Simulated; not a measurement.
Fr81+, configuration [He] 2s2 2p2.

Calculated with a radial shooting solver on a logarithmic mesh with Libxc functionals: Dirac Kohn-Sham, PBE, spin-unpolarised, spherical densities, finite nucleus; open shells fill j = l - 1/2 first; Fermi nuclear charge, rms radius 5.6951 fm.

Energy parts (hartree):
total: -12580.6650
kinetic: 16457.4482
electron-nucleus: -29380.8762
Hartree: 459.2284
exchange-correlation: -116.4654

Orbitals (lengths in bohr, moments of r in powers of bohr; r(max) is where P^2 peaks; r(90%) holds 90 % of the orbital's charge):
orbital  occ.  eigenvalue (hartree)      <r^2>  r(90%)    r(max)
1s1/2       2             -4082.656  0.0003042  0.0272  0.008945
2s1/2       2             -1004.225   0.004273  0.0937   0.05183
2p1/2       2             -990.0509   0.002934  0.0810   0.03725
2p3/2       0             -874.5985   0.003972  0.0925   0.04518

The highest occupied level is 2p1/2 at -26941 eV. Summed over all electrons, <r^2> = 0.01502 bohr^2, which gives a Langevin (diamagnetic) susceptibility term of -0.0119 x 10^-6 cm^3/mol. For comparison, the ionisation energy in NIST's Atomic Spectra Database is 27060 eV (theoretical). In exact Kohn-Sham theory the highest level is minus the ionisation energy, but local and semilocal functionals leave it too shallow, through self-interaction and a potential that decays too fast; potentials with the right tail come closer.

Beside tabulated values, note that spin-unpolarised runs miss the spin-polarisation part of the exchange energy of open shells.

The run behind this took 0.03 s (wall time) on one thread (processor not recorded).
